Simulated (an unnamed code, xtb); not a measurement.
Species: C4H5, charge -1, multiplicity 1. 
Geometry from a B3LYP-D3(BJ)/def2-TZVP (unnamed code) optimisation:
SMILES: CC1=[C-]C1
```xyz
9

C      1.5495     0.0354    -0.0367
C      0.0727     0.1177     0.0645
C     -0.9617     0.8044     0.4943
C     -1.1370    -0.6131    -0.3081
H      1.9483    -0.8701     0.4449
H      1.8923     0.0011    -1.0818
H      2.0225     0.9041     0.4417
H     -1.4732    -1.5016     0.2451
H     -1.5311    -0.6003    -1.3343
```
Charge -1, spin multiplicity 1.

Harmonic wavenumbers from GFN2-xTB (xtb, at its own minimum), cm⁻¹: 118, 287, 318, 703, 897, 906, 940, 988, 998, 1070, 1182, 1384, 1510, 1510, 1518, 1739, 2601, 2723, 2788, 2826, 2887.

**Question.** Give the harmonic wavenumbers at B3LYP-D3(BJ)/def2-TZVP (unnamed code, finite differences of forces, unscaled).

**Answer.** 198, 278, 326, 573, 831, 872, 888, 1000, 1001, 1097, 1230, 1374, 1467, 1481, 1489, 1737, 2914, 2925, 2936, 2954, 2990 cm⁻¹. Zero-point energy 43.7 kcal/mol.

**Question.** From these and the geometry, give the ideal-gas thermochemistry at 298.15 K and 1 atm (rigid rotor, harmonic oscillator).

**Answer.** Point group Cs, rotational symmetry number 1. Rotational constants 21.09, 6.746, 5.468 GHz. S(trans) 37.83, S(rot) 23.54, S(vib) 6.31, S(elec, spin only) 0.00, S 67.7 cal/(mol K). H(298) - H(0) 3.56 kcal/mol; G - E(el) 27.1 kcal/mol.
